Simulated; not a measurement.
Born–Oppenheimer molecular dynamics of BBrH4 (6 atoms, charge 0, multiplicity 1). It starts at the highest image of a converged band, a first-order saddle point between two minima.

Computed with RKS B3LYP/def2-SVP.

```yaml
ensemble: NVE (velocity Verlet)
time_step: 0.5 fs
steps_asked: 200
starting_velocities_drawn_for: 300 K
seed: 5070
```

First frame:

```xyz
6
Properties=species:S:1:pos:R:3
B 0.007 -0.107 0.124
H 0.001 0.282 1.324
H 1.069 0.058 -0.403
H -1.068 -0.014 -0.392
Br 0.086 -2.386 0.744
H 0.040 -0.918 1.393
```

Question: What does the run give?

Answer: The run went to its last step.

- steps done: 200
- time covered: 100 fs
- mean temperature over the second half: 1510 K
- spread of the potential energy over the second half: 17.8 meV per atom
- mean potential energy of the second half above the start: -104.2 meV per atom

The conserved energy stayed within 0.18 meV per atom of its start (net change 0.067 meV per atom), so the integration is sound. The kinetic energy rose, since the run started high on the potential surface and went downhill. It ends in pieces (BBrH2 + H2), so much of that is their flight and rotation, not heat. A run of 0.1 ps of so small a system gives no equilibrium averages. The orbitals stay closed-shell, which can raise the energy where a bond breaks towards radicals; this wasn't checked here.

Question: What happens to the structure?

Answer: Between its relaxed ends the band would form B1–Br5, H2–H6 and break B1–H2, Br5–H6. These pairs go: B1–Br5 2.36 → 1.83 Å, H2–H6 1.20 → 0.79 Å, B1–H2 1.26 → 6.49 Å, Br5–H6 1.61 → 7.50 Å. In the last frame they stand as after the step (other bonds may differ from the relaxed reactants and products). It ends as BBrH2 + H2. Pairs count as bonded within 1.25 times the sum of covalent radii (0.12 Å more for H–H). This is one draw of velocities; another would differ in detail.

Question: How do temperature and energy run in time?

Answer: 
```json
{"time (fs)": "0", "T (K)": "300", "potential energy less start (eV)": "0.000", "conserved less start (meV/atom)": "0.00"}
{"time (fs)": "3", "T (K)": "161", "potential energy less start (eV)": "0.073", "conserved less start (meV/atom)": "0.14"}
{"time (fs)": "6", "T (K)": "216", "potential energy less start (eV)": "0.043", "conserved less start (meV/atom)": "0.03"}
{"time (fs)": "9", "T (K)": "136", "potential energy less start (eV)": "0.086", "conserved less start (meV/atom)": "0.14"}
{"time (fs)": "12", "T (K)": "263", "potential energy less start (eV)": "0.020", "conserved less start (meV/atom)": "0.04"}
{"time (fs)": "15", "T (K)": "335", "potential energy less start (eV)": "-0.018", "conserved less start (meV/atom)": "0.11"}
{"time (fs)": "18", "T (K)": "539", "potential energy less start (eV)": "-0.123", "conserved less start (meV/atom)": "0.08"}
{"time (fs)": "21", "T (K)": "758", "potential energy less start (eV)": "-0.237", "conserved less start (meV/atom)": "0.07"}
{"time (fs)": "24", "T (K)": "965", "potential energy less start (eV)": "-0.344", "conserved less start (meV/atom)": "0.05"}
{"time (fs)": "27", "T (K)": "1133", "potential energy less start (eV)": "-0.430", "conserved less start (meV/atom)": "0.09"}
{"time (fs)": "30", "T (K)": "1296", "potential energy less start (eV)": "-0.514", "conserved less start (meV/atom)": "0.09"}
{"time (fs)": "33", "T (K)": "1480", "potential energy less start (eV)": "-0.611", "conserved less start (meV/atom)": "-0.03"}
{"time (fs)": "36", "T (K)": "1400", "potential energy less start (eV)": "-0.568", "conserved less start (meV/atom)": "0.07"}
{"time (fs)": "39", "T (K)": "1326", "potential energy less start (eV)": "-0.530", "conserved less start (meV/atom)": "0.04"}
{"time (fs)": "42", "T (K)": "1133", "potential energy less start (eV)": "-0.429", "conserved less start (meV/atom)": "0.16"}
{"time (fs)": "45", "T (K)": "1281", "potential energy less start (eV)": "-0.507", "conserved less start (meV/atom)": "0.01"}
{"time (fs)": "48", "T (K)": "1414", "potential energy less start (eV)": "-0.576", "conserved less start (meV/atom)": "0.08"}
{"time (fs)": "51", "T (K)": "1671", "potential energy less start (eV)": "-0.709", "conserved less start (meV/atom)": "-0.01"}
{"time (fs)": "54", "T (K)": "1666", "potential energy less start (eV)": "-0.706", "conserved less start (meV/atom)": "0.12"}
{"time (fs)": "57", "T (K)": "1723", "potential energy less start (eV)": "-0.736", "conserved less start (meV/atom)": "0.03"}
{"time (fs)": "60", "T (K)": "1577", "potential energy less start (eV)": "-0.660", "conserved less start (meV/atom)": "0.07"}
{"time (fs)": "63", "T (K)": "1479", "potential energy less start (eV)": "-0.610", "conserved less start (meV/atom)": "0.00"}
{"time (fs)": "66", "T (K)": "1276", "potential energy less start (eV)": "-0.504", "conserved less start (meV/atom)": "0.11"}
{"time (fs)": "69", "T (K)": "1210", "potential energy less start (eV)": "-0.470", "conserved less start (meV/atom)": "0.11"}
{"time (fs)": "72", "T (K)": "1254", "potential energy less start (eV)": "-0.493", "conserved less start (meV/atom)": "0.06"}
{"time (fs)": "75", "T (K)": "1353", "potential energy less start (eV)": "-0.544", "conserved less start (meV/atom)": "0.06"}
{"time (fs)": "78", "T (K)": "1571", "potential energy less start (eV)": "-0.657", "conserved less start (meV/atom)": "0.03"}
{"time (fs)": "81", "T (K)": "1730", "potential energy less start (eV)": "-0.739", "conserved less start (meV/atom)": "0.10"}
{"time (fs)": "84", "T (K)": "1885", "potential energy less start (eV)": "-0.820", "conserved less start (meV/atom)": "0.00"}
{"time (fs)": "87", "T (K)": "1655", "potential energy less start (eV)": "-0.700", "conserved less start (meV/atom)": "0.07"}
{"time (fs)": "90", "T (K)": "1373", "potential energy less start (eV)": "-0.555", "conserved less start (meV/atom)": "0.02"}
{"time (fs)": "93", "T (K)": "1172", "potential energy less start (eV)": "-0.450", "conserved less start (meV/atom)": "0.15"}
{"time (fs)": "96", "T (K)": "1444", "potential energy less start (eV)": "-0.591", "conserved less start (meV/atom)": "0.05"}
{"time (fs)": "99", "T (K)": "1645", "potential energy less start (eV)": "-0.695", "conserved less start (meV/atom)": "0.09"}
```

The run took 5.3 min on 1 thread of Intel(R) Xeon(R) Platinum 8488C (Sapphire Rapids), on a shared host, peak memory 0.13 GiB.
